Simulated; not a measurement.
Task: Coulomb parameter of the 5d shell of the tungsten ion W+ in the model configuration [Xe] 4f14 5d4 6s1, as a second difference U = [E(n + 0.25) + E(n - 0.25) - 2 E(n)] / (0.25)^2 with all orbitals relaxed. "Bare": the charge of the atom changes with n. "Screened": the 6s shell takes up the change at fixed total charge, which measures U(5d,5d) + U(6s,6s) - 2 U(5d,6s). All-electron calculation, scalar-relativistic Kohn-Sham, SCAN, spin-unpolarised, spherical densities, finite nucleus; meta-GGA in the generalised Kohn-Sham scheme; Fermi nuclear charge, rms radius 5.3658 fm. Program: a radial shooting solver on a logarithmic mesh with Libxc functionals. Estimate both.

Result: U(bare) = 9.523 eV, U(screened by 6s) = 0.347 eV, against the Slater integral F0(5d,5d) = 12.620 eV with frozen orbitals.

Run times: 5 timed runs behind this took 0.13 to 0.14 s of wall time each (median 0.13 s), on one thread (processor not recorded).
